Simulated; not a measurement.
Values are calculated unless marked as measured or tabulated.
All-electron atom: Rf36+ in [Kr] 4d10 4f14 5s1 5p6 5d(3/2: 1, 5/2: 0) (not the ground configuration).

Code: a radial shooting solver on a logarithmic mesh with Libxc functionals. Model: Dirac Kohn-Sham, relativistic LDA (MacDonald-Vosko exchange, VWN5 correlation), spin-unpolarised, spherical densities, finite nucleus; Fermi nuclear charge, rms radius 5.95 fm (estimated from 0.836 A^(1/3) + 0.57 fm).

Energy parts (hartree):
part                       energy
total                 -37965.3773
kinetic                50243.2216
electron-nucleus      -98531.0180
Hartree                10749.6099
exchange-correlation    -427.1908

Orbitals (lengths in bohr, moments of r in powers of bohr):
orbital	occ.	eigenvalue (hartree)	<1/r>	<r>	<r^4>	small-component weight
1s1/2	2	-5768.643	154.7	0.01131	1.010e-07	1.69e-01
2s1/2	2	-1167.588	40.39	0.04651	0.00001275	4.10e-02
2p1/2	2	-1134.356	40.51	0.03686	6.945e-06	4.13e-02
2p3/2	4	-874.8089	26.22	0.04879	0.00001665	3.30e-02
3s1/2	2	-337.6872	14.47	0.1218	0.0004504	1.44e-02
3p1/2	2	-322.0707	14.42	0.1134	0.0003705	1.44e-02
3p3/2	4	-260.0845	10.60	0.1345	0.0006957	1.19e-02
3d3/2	4	-235.8094	10.51	0.1150	0.0004237	1.18e-02
3d5/2	6	-224.1816	9.849	0.1210	0.0005020	1.12e-02
4s1/2	2	-121.8256	6.258	0.2603	0.008383	5.56e-03
4p1/2	2	-114.4219	6.164	0.2563	0.008188	5.47e-03
4p3/2	4	-96.91472	4.856	0.2948	0.01401	4.52e-03
4d3/2	4	-85.32633	4.701	0.2861	0.01337	4.32e-03
4d5/2	6	-82.23036	4.468	0.2966	0.01529	4.11e-03
4f5/2	6	-66.97963	4.262	0.2748	0.01259	3.79e-03
4f7/2	8	-66.07343	4.175	0.2797	0.01338	3.70e-03
5s1/2	1	-57.46305	3.069	0.4961	0.1023	2.29e-03
5p1/2	2	-54.13566	2.988	0.5023	0.1093	2.21e-03
5p3/2	4	-48.38422	2.520	0.5597	0.1666	1.92e-03
5d3/2	1	-43.26316	2.393	0.5738	0.1900	1.78e-03
5d5/2	0	-42.24252	2.311	0.5885	0.2094	1.72e-03

The highest occupied level is 5d3/2 at -1177.3 eV. The density falls to 0.001 e/bohr^3 at r = 1.29 bohr. The electron density at the nucleus is 1.681e+07 e/bohr^3.

The calculation behind this took 0.3 s of wall time on one thread (processor not recorded).
